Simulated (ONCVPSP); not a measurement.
## Pseudopotential generation for N: ONCV, LDA (Perdew-Wang 92), scalar-relativistic.

The input file (ONCVPSP 4.0.1):

```
# ATOM AND REFERENCE CONFIGURATION
# atsym  z   nc   nv     iexc    psfile
  N 7.00    1    2  -001012      upf
#
#   n    l    f
    1    0    2.00
    2    0    2.00
    2    1    3.00
#
# PSEUDOPOTENTIAL AND OPTIMIZATION
# lmax
    2
#
#   l,   rc,      ep,       ncon, nbas, qcut
    0    0.70    0.00    5    8    8.60
    1    2.45    0.00    3    6    6.50
    2    2.25    0.38    5   10    4.30
#
# LOCAL POTENTIAL
# lloc, lpopt,  rc(5),   dvloc0
    4    4    0.45    4.00
#
# VANDERBILT-KLEINMAN-BYLANDER PROJECTORs
# l, nproj, debl
    0    3    2.60
    1    2    3.90
    2    3    1.70
#
# MODEL CORE CHARGE
# icmod, fcfact, rcfact
    3    2.00    1.75
#
# LOG DERIVATIVE ANALYSIS
# epsh1, epsh2, depsh
   -2.00    5.00    0.02
#
# OUTPUT GRID
# rlmax, drl
    6.00    0.01
#
# TEST CONFIGURATIONS
# ncnf
    4
# nvcnf
#   n    l    f
    2
    2    0    2.00
    2    1    2.00
#
    2
    2    0    2.00
    2    1    1.00
#
    2
    2    0    2.00
    2    1    0.00
#
    2
    2    0    1.00
    2    1    0.00
#
```

Command:

```bash
oncvpsp.x < N.dat > N.out
```

Resulting log (shortened: citation, most of the input echo, consistency checks and plot data are left out):

```
ONCVPSP  (Optimized Norm-Conservinng Vanderbilt PSeudopotential)
scalar-relativistic version 4.0.1

#   n    l    f        energy (Ha)
    1    0    2.00    -1.4020212E+01
    2    0    2.00    -6.7696345E-01
    2    1    3.00    -2.6603821E-01

Reference configufation results
  iterations    22
  all-electron total energy (Ha)   -5.40545669D+01

Begin loop to  construct optimized pseudo wave functions
and semi-local pseudopoentials for all angular momenta

   Wellstate for l =  0  n =  3
     eigenvalue =   1.9230
     asymptotic potential =   2.4230
     half-point radius =  1.9380

   Wellstate for l =  0  n =  4
     eigenvalue =   4.5230
     asymptotic potential =   5.0230
     half-point radius =  2.1735

Calculating optimized projector #   1

 for l=   0

    Fraction of norm inside rc  0.112722
    Optimizing pswf for qcut=   8.61 a_B^-1,  ecut=  37.08 Ha
    Residual kinetic energy error=  1.94D-02 Ha

    Energy error per electron        Cutoff
         Ha          eV             Ha
         0.01000     0.27211      111.98
         0.00100     0.02721      300.24
         0.00010     0.00272      352.35
         0.00001     0.00027      392.87

Calculating optimized projector #   2

 for l=   0

    Fraction of norm inside rc  0.062723
    Optimizing pswf for qcut=   8.61 a_B^-1,  ecut=  37.08 Ha
    Residual kinetic energy error=  4.41D-03 Ha

    Energy error per electron        Cutoff
         Ha          eV             Ha
         0.01000     0.27211       25.04
         0.00100     0.02721      355.81
         0.00010     0.00272      453.25
         0.00001     0.00027      505.11

Calculating optimized projector #   3

 for l=   0

    Fraction of norm inside rc  0.046248
    Optimizing pswf for qcut=   8.61 a_B^-1,  ecut=  37.08 Ha
    Residual kinetic energy error=  1.61D-02 Ha

    Energy error per electron        Cutoff
         Ha          eV             Ha
         0.01000     0.27211       48.54
         0.00100     0.02721      355.71
         0.00010     0.00272      563.00
         0.00001     0.00027      641.20

   Wellstate for l =  1  n =  6
     eigenvalue =   3.6340
     asymptotic potential =   4.1340
     half-point radius =  4.6529

Calculating optimized projector #   1

 for l=   1

    Fraction of norm inside rc  0.879948
    Optimizing pswf for qcut=   6.50 a_B^-1,  ecut=  21.16 Ha
    Residual kinetic energy error=  6.07D-08 Ha

    Energy error per electron        Cutoff
         Ha          eV             Ha
         0.01000     0.27211        9.46
         0.00100     0.02721       12.35
         0.00010     0.00272       14.63
         0.00001     0.00027       16.39

Calculating optimized projector #   2

 for l=   1

    Fraction of norm inside rc  0.151305
    Optimizing pswf for qcut=   6.50 a_B^-1,  ecut=  21.16 Ha
    Residual kinetic energy error=  3.41D-06 Ha

    Energy error per electron        Cutoff
         Ha          eV             Ha
         0.01000     0.27211       13.39
         0.00100     0.02721       16.10
         0.00010     0.00272       18.39
         0.00001     0.00027       20.25

   Wellstate for l =  2  n =  3
     eigenvalue =   0.3800
     asymptotic potential =   0.8800
     half-point radius =  5.3115

   Wellstate for l =  2  n =  5
     eigenvalue =   2.0800
     asymptotic potential =   2.5800
     half-point radius =  4.7616

   Wellstate for l =  2  n =  6
     eigenvalue =   3.7800
     asymptotic potential =   4.2800
     half-point radius =  4.3622

Calculating optimized projector #   1

 for l=   2

    Fraction of norm inside rc  0.112073
    Optimizing pswf for qcut=   4.30 a_B^-1,  ecut=   9.23 Ha
    Residual kinetic energy error=  3.91D-05 Ha

    Energy error per electron        Cutoff
         Ha          eV             Ha
         0.01000     0.27211        1.94
         0.00100     0.02721        5.07
         0.00010     0.00272        8.02
         0.00001     0.00027       20.43

Calculating optimized projector #   2

 for l=   2

    Fraction of norm inside rc  0.202007
    Optimizing pswf for qcut=   4.30 a_B^-1,  ecut=   9.23 Ha
    Residual kinetic energy error=  3.27D-03 Ha

    Energy error per electron        Cutoff
         Ha          eV             Ha
         0.01000     0.27211        7.49
         0.00100     0.02721       10.98
         0.00010     0.00272       32.07
         0.00001     0.00027       80.34

Calculating optimized projector #   3

 for l=   2

    Fraction of norm inside rc  0.169966
    Optimizing pswf for qcut=   4.30 a_B^-1,  ecut=   9.23 Ha
    Residual kinetic energy error=  1.89D-02 Ha

    Energy error per electron        Cutoff
         Ha          eV             Ha
         0.01000     0.27211       10.51
         0.00100     0.02721       14.59
         0.00010     0.00272       40.24
         0.00001     0.00027      105.00

Construct Vanderbilt / Kleinmman-Bylander projectors

B matrix Hermiticity error, ll=   0
   1   2    1.2089E-04
   1   3   -2.3260E-04
   2   3    9.6308E-05

  Orthonormal projector coefficients -4.0192E+02 -9.3010E+01  1.0411E+01

B matrix Hermiticity error, ll=   1
   1   2   -4.4344E-05

  Orthonormal projector coefficients -1.8743E+01 -9.3330E-01

B matrix Hermiticity error, ll=   2
   1   2   -1.9484E-05
   1   3    5.0574E-06
   2   3    3.9806E-05

  Orthonormal projector coefficients -3.6528E+00  3.6488E+00 -1.1274E+00

Model core correction analysis
  based on d2Exc/dn_idn_j

d2excae - all-electron derivatives

   -4.986399D-02   -4.359057D-02
   -4.359242D-02   -4.176149D-02

d2excps - pseudofunction derivatives with no core correction

   -5.183512D-02   -4.587957D-02
   -4.588123D-02   -4.267587D-02

rms 2nd derivative error    1.949336E-03

rmatch, rhocmatch    0.4921    3.7535

Teter function model core charge with specified parameters

d2excps - pseudofunction derivatives with core correction

   -4.892405D-02   -4.409083D-02
   -4.409179D-02   -4.146329D-02

rms 2nd derivative error    6.066368E-04

Pseudoatom total energy   -9.423479

Diagnostic tests using Vanderbilt-Kleinman-Bylander pseudopotentials
  1 or more projectors used as specified by nproj input data

   l    rcore       rmatch      e in        delta e   norm test  slope test

   0   0.7004018   0.7216675  -0.6769634   0.0000027   1.0000406   1.0000369
   0   0.7004018   0.7216675   1.9230366   0.0000683   1.0002878   1.0002878
   0   0.7004018   0.7216675   4.5230366   0.0001255   1.0003754   1.0003754

   1   2.4599325   2.5346213  -0.2660382  -0.0000013   0.9999618   0.9999621
   1   2.4599325   2.5346213   3.6339618   0.0000687   0.9999370   0.9999370

   2   2.2623066   2.3309951   0.3800000   0.0000027   1.0000271   1.0000271
   2   2.2623066   2.3309951   2.0800000  -0.0000002   1.0000720   1.0000720
   2   2.2623066   2.3309951   3.7800000   0.0000518   1.0001388   1.0001388

 Testing for bound ghosts
   n   l    E NL Schr. Eq   E Basis Diag.   E Cutoff

       0                      -14.353703    704.81  WARNING - GHOST(-)
   1   0       -0.676961       -0.380904    704.81

       1                       -4.818221     25.59  WARNING - GHOST(-)
   2   1       -0.266040       -0.265374     25.59

 Testing for highly-localized positive-energy ghosts
       l    <radius>/rc     E Basis Diag.   E Cutoff

       0        0.557459       24.504671    704.81  WARNING - GHOST(+)

Test configuration 0

   n   l     f        eae           eps        diff
   1   0  2.0000  -14.02021223
   2   0  2.0000   -0.67696345   -0.67696077    2.68D-06
   2   1  3.0000   -0.26603821   -0.26603950   -1.29D-06

    Total energies and differences
      AE_ref= -5.40545669D+01  AE_tst= -5.40545669D+01  dif=  0.00D+00
      PS_ref= -9.42347898D+00  PS_tst= -9.42347898D+00  dif= -1.78D-15
      PSP excitation error=  1.78D-15

Test configuration 1

   n   l     f        eae           eps        diff
   1   0  2.0000  -14.64322031
   2   0  2.0000   -1.18520382   -1.18373240    1.47D-03
   2   1  2.0000   -0.76502799   -0.75391734    1.11D-02

    Total energies and differences
      AE_ref= -5.40545669D+01  AE_tst= -5.35499663D+01  dif=  5.05D-01
      PS_ref= -9.42347898D+00  PS_tst= -8.92248234D+00  dif=  5.01D-01
      PSP excitation error=  3.60D-03

Test configuration 2

   n   l     f        eae           eps        diff
   1   0  2.0000  -15.45785262
   2   0  2.0000   -1.79689495   -1.77598162    2.09D-02
   2   1  1.0000   -1.38248897   -1.32981094    5.27D-02

    Total energies and differences
      AE_ref= -5.40545669D+01  AE_tst= -5.24852504D+01  dif=  1.57D+00
      PS_ref= -9.42347898D+00  PS_tst= -7.88662508D+00  dif=  1.54D+00
      PSP excitation error=  3.25D-02

Test configuration 3

   n   l     f        eae           eps        diff
   1   0  2.0000  -16.44732555
   2   0  2.0000   -2.49138995   -2.42804974    6.33D-02

    Total energies and differences
      AE_ref= -5.40545669D+01  AE_tst= -5.07517974D+01  dif=  3.30D+00
      PS_ref= -9.42347898D+00  PS_tst= -6.24229592D+00  dif=  3.18D+00
      PSP excitation error=  1.22D-01

Test configuration 4

psatom: WARNING lschvkbb convergence error n,l,iter=   2   1   4
ea(ii),et,emin,emax -2.891062E-01 -3.180168E-01 -3.180168E-01 -3.180168E-01
run_config: WARNING for fully non-local PS atom, stg. 1
 WARNING no output for configuration 5
```

Note: ghosts flagged at negative energy: s at -390.6 eV, p at -131.1 eV; GHOST(+) flags only above 600 eV. A true bound ghost makes a file unfit for plane-wave use.

The run took about 3.9 s on one core of a shared server CPU.
